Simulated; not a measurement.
Predict a relaxed structure of mer-MnBr3(THF)3 (C12H24Br3MnO3), charge 0, quintet, at PBE-D4/def2-SVP.


```xyz
43

Br   -1.101    2.049    0.957
Br    2.034   -1.226   -0.854
Br    2.327    2.097    0.223
C    -0.946   -2.230    0.448
C    -2.390   -2.715    0.365
C    -2.894   -2.012   -0.904
C    -2.252   -0.635   -0.782
C     0.593    0.643   -3.272
C     0.268    1.626   -4.391
C     0.361    2.965   -3.648
C    -0.275    2.634   -2.299
C     0.301    0.138    3.363
C     1.112   -0.416    4.528
C     2.536   -0.351    3.960
C     2.327   -0.775    2.507
Mn    0.561    0.501    0.054
O    -0.983   -0.889   -0.116
O    -0.011    1.216   -2.082
O     0.969   -0.358    2.172
H    -0.536   -2.152    1.472
H    -0.247   -2.836   -0.167
H    -2.458   -3.819    0.314
H    -2.969   -2.376    1.249
H    -2.525   -2.538   -1.810
H    -3.998   -1.955   -0.968
H    -2.028   -0.132   -1.741
H    -2.837    0.063   -0.145
H     0.179   -0.376   -3.408
H     1.689    0.546   -3.109
H     0.970    1.541   -5.244
H    -0.761    1.461   -4.775
H     1.424    3.251   -3.507
H    -0.154    3.799   -4.164
H     0.153    3.201   -1.451
H    -1.377    2.779   -2.299
H    -0.755   -0.197    3.326
H     0.306    1.250    3.342
H     0.976    0.175    5.456
H     0.824   -1.467    4.745
H     2.917    0.691    4.001
H     3.259   -1.001    4.490
H     3.025   -0.293    1.795
H     2.389   -1.876    2.369
```
The metal has 6 neighbours: Br 2.44 Å, Br 2.44 Å, Br 2.39 Å, O 2.08 Å, O 2.32 Å, O 2.32 Å. This is one stationary point.

Single mean-field runs in def2-SVP are fitted with def2-universal-jkfit.

The PBE-D4/def2-SVP relaxation behind this (43 atoms in its input) took 82 s of wall time on one NVIDIA H100 GPU, with 4 threads of AMD EPYC 7R13. Command: `dft run in.yaml --threads 4 --pin off --events-out ev --progress --plain --max-ram 66560MiB --backend cuda --devices 0, --max-vram 37GiB`. The host and GPU were shared, and the program was a development build.
